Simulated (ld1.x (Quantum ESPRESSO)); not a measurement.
## Building the RRKJ potential for Tb (Z = 65) (PBE, scalar-relativistic).

ld1.x (Quantum ESPRESSO) 7.5 was run on this input:

```
&input
   title='Tb', zed=65., rel=1, dft='PBE', iswitch=3,
   config='[Xe] 4f8 5d1 6s2 6p0',
   nld=4, rlderiv=2.45, eminld=-6.0, emaxld=5.0, deld=0.02
 /
 &inputp
   pseudotype=2, tm=.false., lloc=-1, rcloc=1.45,
   nlcc=.false.,
   file_pseudopw='Tb.UPF', file_wfcaegen='ae.wfc', file_wfcncgen='nc.wfc', file_beta='beta', file_chi='chi'
 /
4
5S  1  0   2.00   0.00  1.95  1.95  0.0
5P  2  1   6.00   0.00  1.70  1.70  0.0
5D  3  2   1.00   0.00  2.25  2.25  0.0
4F  4  3   8.00   0.00  1.10  1.10  0.0
 &test
   configts(1)='4f8 5s2 5p6 5d1 6s2 6p0'
 /
```

Command:

```bash
ld1.x < Tb.in > Tb.out
```

Output (shortened: banner, matrices, multipoles, cross overlaps and the repeated all-electron block are left out):

```
[... start of the log left out ...]

      Generating local potential from pseudized AE potential:
      Matching radius rcloc =   1.4500

      Local pseudo, rcloc= 1.456 Estimated cut-off energy=    11.75 Ry

      Wfc   5S  rcut= 1.965  Estimated cut-off energy=       34.69 Ry
      This function has    0 nodes for 0 < r <    1.965

      Wfc   5P  rcut= 1.691  Estimated cut-off energy=       62.32 Ry
      This function has    0 nodes for 0 < r <    1.691

      Wfc   5D  rcut= 2.227  Estimated cut-off energy=       46.56 Ry
      This function has    0 nodes for 0 < r <    2.227

      Wfc   4F  rcut= 1.106  Estimated cut-off energy=      242.38 Ry
      This function has    0 nodes for 0 < r <    1.106

       Warning: n=2, l=0 expected 1 nodes, found 2
       Setting wfc to zero for this iteration
       (This warning will only be printed once per wavefunction)

     ------------------- End of pseudopotential generation -------------------

     Computing logarithmic derivative in   2.44582
     Message from routine compute phi:
     negative determinant

      ld=  -0.178277 f2ae  0.102208 faenor  0.560514

 %%%%%%%%%%%%%%%%%%%%%%%%%%%%%%%%%%%%%%%%%%%%%%%%%%%%%%%%%%%%%%%%%%%%%%%%%%%%%%
     Error in routine run_pseudo (1):
     Errors in PS-KS equation
 %%%%%%%%%%%%%%%%%%%%%%%%%%%%%%%%%%%%%%%%%%%%%%%%%%%%%%%%%%%%%%%%%%%%%%%%%%%%%%

     stopping ...
```

The run stopped because the pseudo-atom solver did not find the valence states with the expected number of nodes, which is the usual sign of a ghost state.

The run took about 0.53 s on one core of a shared server CPU.
